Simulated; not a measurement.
Values are calculated unless marked as measured or tabulated.
Species: Pu XXI. Configuration: [Xe] 4f14 5d6. Code: a radial shooting solver on a logarithmic mesh with Libxc functionals. Model: scalar-relativistic Kohn-Sham, exchange-only LDA, spin-polarised, spherical densities, point nucleus; open shells are filled with parallel spins first (spin-orbit coupling, left out, can overturn this in heavy ions).

Radial electron density D(r) = 4 pi r^2 rho(r):

| r (bohr) | D(r) (e/bohr) | spin D(r) |
|---|---|---|
| 0.0009127 | 22.25 | -0.000266 |
| 0.001037 | 26.17 | -0.000311 |
| 0.001188 | 30.97 | -0.000366 |
| 0.001362 | 36.50 | -0.000428 |
| 0.001547 | 42.41 | -0.000494 |
| 0.001773 | 49.48 | -0.000571 |
| 0.002031 | 57.37 | -0.000654 |
| 0.002327 | 66.02 | -0.000743 |
| 0.002645 | 74.80 | -0.000831 |
| 0.00303 | 84.62 | -0.000924 |
| 0.003472 | 94.72 | -0.00102 |
| 0.003946 | 104.2 | -0.00110 |
| 0.004521 | 113.7 | -0.00117 |
| 0.005179 | 122.3 | -0.00122 |
| 0.005886 | 128.9 | -0.00126 |
| 0.006744 | 134.0 | -0.00126 |
| 0.007726 | 136.5 | -0.00123 |
| 0.008781 | 136.4 | -0.00115 |
| 0.01006 | 133.9 | -0.000947 |
| 0.01153 | 129.5 | -0.000514 |
| 0.0131 | 124.8 | 0.000337 |
| 0.01501 | 120.8 | 0.00221 |
| 0.0172 | 119.8 | 0.00604 |
| 0.01954 | 123.0 | 0.0130 |
| 0.02239 | 131.7 | 0.0268 |
| 0.02565 | 145.3 | 0.0518 |
| 0.02916 | 160.5 | 0.0917 |
| 0.0334 | 175.4 | 0.160 |
| 0.03827 | 184.6 | 0.265 |
| 0.04384 | 184.6 | 0.416 |
| 0.04983 | 176.2 | 0.602 |
| 0.05709 | 162.2 | 0.835 |
| 0.06541 | 150.1 | 1.07 |
| 0.07434 | 146.9 | 1.23 |
| 0.08517 | 154.8 | 1.27 |
| 0.09758 | 169.1 | 1.10 |
| 0.1109 | 178.6 | 0.755 |
| 0.1271 | 174.6 | 0.297 |
| 0.1456 | 154.5 | -0.0102 |
| 0.1654 | 130.0 | 0.0891 |
| 0.1895 | 112.5 | 0.723 |
| 0.2172 | 112.1 | 1.68 |
| 0.2468 | 122.3 | 2.38 |
| 0.2828 | 129.2 | 2.35 |
| 0.324 | 120.1 | 1.43 |
| 0.3682 | 97.69 | 0.341 |
| 0.4218 | 70.27 | 0.0172 |
| 0.4833 | 50.37 | 1.31 |
| 0.5493 | 41.04 | 3.76 |
| 0.6293 | 36.19 | 6.38 |
| 0.721 | 30.44 | 7.56 |
| 0.826 | 21.92 | 6.75 |
| 0.9388 | 13.34 | 4.78 |
| 1.076 | 6.275 | 2.57 |
| 1.232 | 2.287 | 1.05 |
| 1.401 | 0.6832 | 0.341 |
| 1.605 | 0.1394 | 0.0749 |
| 1.838 | 0.01996 | 0.0113 |
| 2.089 | 0.002218 | 0.00131 |
| 2.394 | 0.0001375 | 0.0000829 |

D(r) has 4 maxima, at r = 0.00817, 0.0411, 0.115, 0.283 bohr, and minima at 0.0167, 0.0726, 0.204 bohr, inside which lie 1.83, 10.82, 30.26 electrons.

Time and hardware: the calculation behind this took 0.32 s (wall time) on one thread (processor not recorded).
